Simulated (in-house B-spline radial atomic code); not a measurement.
Whole-atom quantities along the 73-electron series, configuration [Xe] 4f14 5d5. Breit and QED terms are first order and not part of the total energy; the density at the nucleus is averaged over the nuclear charge. Computed with a radial B-spline atomic code at the basis-set limit: Dirac-Hartree-Fock, average of the configuration, finite nuclei.

For ions that NIST doesn't list, the configuration is carried over from the isoelectronic series.

| ion | Z | E/Z² (Eh) | Σ<r²> (bohr²) | n(0)/Z³ (bohr⁻³) | Lamb diamagnetic shielding (ppm) | repulsion over attraction | Breit energy (eV) | vacuum polarisation (eV) | Dirac less non-relativistic energy (Eh) |
| --- | --- | --- | --- | --- | --- | --- | --- | --- | --- |
| Rg38+ | 111 | -3.6912 | 6.3228 | 19.418 | 19520.3 | 0.098836 | 2016.29 | -738.45 | -6092.94 |
| Cn39+ | 112 | -3.714 | 6.1275 | 20.608 | 19909.6 | 0.097451 | 2089.71 | -789.53 | -6388.2 |
| Fl41+ | 114 | -3.7607 | 5.7622 | 23.282 | 20725.3 | 0.094673 | 2244.42 | -903.75 | -7020.43 |
| Mc42+ | 115 | -3.7847 | 5.5911 | 24.835 | 21154.3 | 0.093274 | 2326.06 | -968 | -7359.36 |
| Lv43+ | 116 | ? | ? | ? | ? | ? | ? | ? | ? |
| Ts44+ | 117 | ? | ? | ? | ? | ? | ? | ? | ? |
| Og45+ | 118 | -3.8593 | 5.1188 | 30.123 | 22530.3 | 0.089063 | 2589.36 | -1191.81 | -8473.42 |

Problem. Fill in the row of Lv43+.

Solution. E/Z² (Eh): -3.8091; Σ<r²> (bohr²): 5.4271; n(0)/Z³ (bohr⁻³): 26.43; Lamb diamagnetic shielding (ppm): 21596.5; repulsion over attraction: 0.091878; Breit energy (eV): 2410.58; vacuum polarisation (eV): -1036.71; Dirac less non-relativistic energy (Eh): -7713.36.

Problem. Fill in the row of Ts44+.

Solution. E/Z² (Eh): -3.8339; Σ<r²> (bohr²): 5.2698; n(0)/Z³ (bohr⁻³): 28.205; Lamb diamagnetic shielding (ppm): 22055.1; repulsion over attraction: 0.090473; Breit energy (eV): 2498.31; vacuum polarisation (eV): -1111.28; Dirac less non-relativistic energy (Eh): -8084.59.

Problem. With what power of Z does the column «Breit energy (eV)» change over this range?

Solution. A fit of the logarithm of its size against log Z from Z = 111 to 118 has slope 4.09.

Cost: 14 timed runs behind this took 0.1 to 1.9 s of wall time each (median 0.48 s), on one thread (processor not recorded).
